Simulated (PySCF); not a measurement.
B(H)2(OH)(MeCN) (C₂H₆BNO), SMILES BO.CC#N (of its parts, which are bonded in the computed structure), neutral, multiplicity 1. Atoms are numbered in the order given.

```xyz
11

B      1.2351    -0.4715    -1.1158
H      1.4888    -1.6486    -0.8711
H      2.1403     0.3095    -0.8561
O      0.5363    -0.1666    -2.3051
H      0.0726    -0.9375    -2.6467
C     -1.3357     0.5865     2.1863
C     -0.4805     0.1926     1.0778
N      0.2002    -0.1111     0.1994
H     -1.5831    -0.2892     2.8049
H     -2.2671     1.0259     1.7987
H     -0.8215     1.3335     2.8097
```

Geometry: B3LYP-D3(BJ)/def2-SVP. The structure was generated by enumeration; whether it is a known compound was not checked.

All values below come from ωB97X/def2-TZVP in PySCF.

Gas-phase values at a fixed geometry.

```json
{
 "total_energy": "-234.68617 hartree",
 "highest_occupied_level": "-9.60 eV",
 "lowest_empty_level": "1.84 eV",
 "orbital_gap": "11.44 eV",
 "dipole_moment": "7.65 D",
 "quadrupole, principal values (traceless, Buckingham form, about the centre of nuclear charge)": "-6.70, -3.34, 10.04 D·Å",
 "mean_static_polarisability": "51.2 bohr³ (7.59 Å³)",
 "polarisability_principal_values": "40.9, 42.2, 70.7 bohr³"
}
```
